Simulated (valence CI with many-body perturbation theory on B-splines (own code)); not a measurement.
## Questions on Sg³⁺

Level of theory: configuration interaction combined with many-body perturbation theory (CI+MBPT): three valence electrons over a frozen Dirac-Fock core [Rn] 5f14, a basis of 9 s, 9 p, 10 d, 8 f, 5 g, 3 h, 1 i functions for each j, with the one-electron correlation potential Σ1 (screened to all orders), the two-electron term Σ2, the three-electron term Σ3, Breit, model QED; selected single and double excitations, second order for the rest, scaled by the run's own slope (own B-spline code, finite nucleus).

No measured spectrum was set against this ion. As an estimate, terms of the open shell hold to 2 to 4 % of their energy, and close levels can change places; different configurations can be misplaced against each other by 1,000 to 8,000 cm⁻¹. Core correlation moves these levels by up to 16000 cm⁻¹, and in measured spectra 5 to 20 % of such shifts remained as error; rates that hang on mixing are uncertain with them.

Levels are named by their leading jj configuration (3d3/2^4 stands for four electrons in 3d with j = 3/2), which in mixed levels can hold well under half, so a name can repeat and another be missing.

Rates and lifetimes use the calculated energies. Strong lines usually hold to 10 to 20 %, long lifetimes can be off by a factor of two.

What is the ground level?

(6d3/2^3) J=3/2, composition 47 % 6d³ ⁴F + 26 % 6d³ ²D + 7 % 6d³ ²P, g = 0.655.

How well does LS coupling describe the low levels?

Among the lowest 20 levels the leading LS term, summed over configurations, holds 67 % on average. For single configurations the figures are 59 % in LS and 70 % in jj coupling. Terms mix most in the J = 5/2 level at 19740 cm⁻¹, where the leading one holds 36 %.

What is the ionisation energy?

35.548 eV; NIST lists 35.5 ± 0.5 eV (semi-empirical).

Among levels below 100595 cm⁻¹, which E1 lines absorb most strongly from the ground level?

to (6d3/2^2 7p1/2) J=5/2 at 170.2 nm, f = 0.162; to (6d3/2^2 7p1/2) J=3/2 at 155.4 nm, f = 0.158; to (6d3/2^2 7p3/2) J=1/2 at 103.8 nm, f = 0.118.

Where does the other parity begin?

At (6d3/2^2 7p1/2) J=5/2, 58748 cm⁻¹.

Name the longest-lived excited levels whose lifetime is computed, and their main decay.

(6d3/2^2 7s) J=3/2 at 5308 cm⁻¹ lives 229 s, mostly by M1 to (6d3/2^3) J=3/2; (6d3/2^2 6d5/2) J=9/2 at 16419 cm⁻¹ lives 12.9 s, mostly by M1 to (6d3/2^2 6d5/2) J=7/2; (6d3/2^2 6d5/2) J=7/2 at 14682 cm⁻¹ lives 482 ms, mostly by M1 to (6d3/2^2 6d5/2) J=5/2.

Timing: the run behind this needed 3 min of wall time on one thread of Intel Xeon at 2.3 GHz. The host was shared, so the time is rough.
